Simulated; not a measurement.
Input (PBE0/def2-SVP):

Input:
```yaml
crystal:
  periodic: [false, false, false]
  atoms:
    - {symbol: C, position_ang: [-0.73861373, -0.35039991, -0.44895649]}
    - {symbol: C, position_ang: [0.71119902, -0.26135519, -0.14181053]}
    - {symbol: F, position_ang: [1.21919102, 0.96495146, -0.38547061]}
    - {symbol: F, position_ang: [1.38520185, -1.14398635, -0.90253772]}
    - {symbol: F, position_ang: [0.98651160, -0.53864168, 1.15058457]}
    - {symbol: Cl, position_ang: [-1.82614213, 0.65834515, 0.34993613]}
    - {symbol: H, position_ang: [-1.10923568, -1.06224761, -1.16749810]}
basis:
  gaussian:
    orbitals: def2-SVP
hamiltonian:
  xc: {name: PBE0}
magnetization: {spin_polarized: true, initial_magnetization: 1}
```

Output:

```
Functional definition: PBE0
integrals: 0.04 GiB planned
894 factors; integrals over basis functions are off by at most 1.3e-3 eV
mean field: 0.63 GiB planned
mean field evaluation 1: about -22732.8706 eV, gradient 2.9e1 eV
mean field evaluation 2: about -22731.6299 eV, gradient 3.5e1 eV
mean field evaluation 4: about -22735.8977 eV, gradient 1.2e0 eV
mean field evaluation 8: about -22736.1561 eV, gradient 1.2e-1 eV
mean field evaluation 16: about -22736.1563 eV, gradient 1.2e-4 eV
mean field -22736.15626879 eV, -835.5383317576 hartree, gradient 3.8e-5 eV, S^2 0.754577; 0 other end points of the search recorded, 0 dependent functions left out
reference -22736.15628274 eV, -835.5383322705 hartree; 29, 28 occupied and 64, 65 virtual orbitals, 894 factors
Total energy: -22736.15628274 eV, -835.5383322705 hartree
```

It need not be the lowest isomer of its formula.
